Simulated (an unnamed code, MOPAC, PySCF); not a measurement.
Stepwise substitution at one centre (Al CH3-SiH3). All species are isolated molecules in the gas phase. Strings in code marks are SMILES.

Quantity: redistribution energy (mixed species minus the weighted end members), in kcal/mol. Semi-empirical values (MOPAC) are differences of heats of formation.

Level 1: frozen-core CCSD(T)/cc-pVTZ // r2SCAN-D4/def2-TZVP (unnamed code)
Level 2: PBE-D3(BJ)/def2-TZVP // r2SCAN-D4/def2-TZVP (PySCF)
Level 3: B3LYP/3-21G // r2SCAN-D4/def2-TZVP (PySCF)
Level 4: PM7 // r2SCAN-D4/def2-TZVP (MOPAC)

```tsv
species	level 2	level 3	level 4
2 of 3 CH3 replaced by SiH3: `[CH3][Al]([SiH3])[SiH3]`	0.60	0.48	108.9
1 of 3 CH3 replaced by SiH3: `[CH3][Al]([CH3])[SiH3]`	0.32	0.29	50.7
```

**Question.** What does level 1 give for each?

**Answer.** 
- 2 of 3 CH3 replaced by SiH3: `[CH3][Al]([SiH3])[SiH3]`: 0.60
- 1 of 3 CH3 replaced by SiH3: `[CH3][Al]([CH3])[SiH3]`: 0.33
